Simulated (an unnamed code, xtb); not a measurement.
One start relaxed at several levels (xtb for GFN2-xTB, else the unnamed code in def2-TZVP; the unnamed code runs restricted): H6S2Si2 (intended: SMILES [SiH3]S[SiH2]S), torsions set: Si1-S2-Si3-S4 = 0 deg, H5-Si1-S2-Si3 = 120 deg, S2-Si3-S4-H10 = -60 deg.

```xyz
10

Si    -0.9572     0.0485     1.2630
S      0.4779    -1.4910     0.8280
Si     1.2663    -0.4643    -0.8899
S      0.2381     1.3994    -1.1792
H     -2.3179    -0.5048     1.2114
H     -0.6966     0.6195     2.5931
H     -0.8425     1.1124     0.2548
H      1.1478    -1.2986    -2.0955
H      2.6894    -0.1818    -0.6526
H     -1.0053     0.7606    -1.3331
```
Charge 0, spin multiplicity 1.

Bonds are judged by distance (1.2 times the sum of covalent radii, 1.32 for bridging hydrogen, 1.5 where pieces are held stiffly; atoms across a flat four-ring of two O, N, S or halogen bridges, and doubly bridged s-block atoms, are not joined).

```tsv
level	first stationary point	lowering from it (kcal/mol)	final structure	point group	S–Si bonds (Å)	Si–H bonds (Å)	S–H bonds (Å)	lowest mode (cm⁻¹)	rough cost (core-s, shared machine)
GFN2-xTB	minimum	0.0	same bonds	C1	2.143 to 2.157	1.449 to 1.458	1.325	38	-
PBE	minimum	0.0	same bonds	C1	2.147 to 2.160	1.492 to 1.494	1.355	53	200
PBE0	minimum	0.0	same bonds	C1	2.131 to 2.145	1.482 to 1.485	1.344	57	300
```
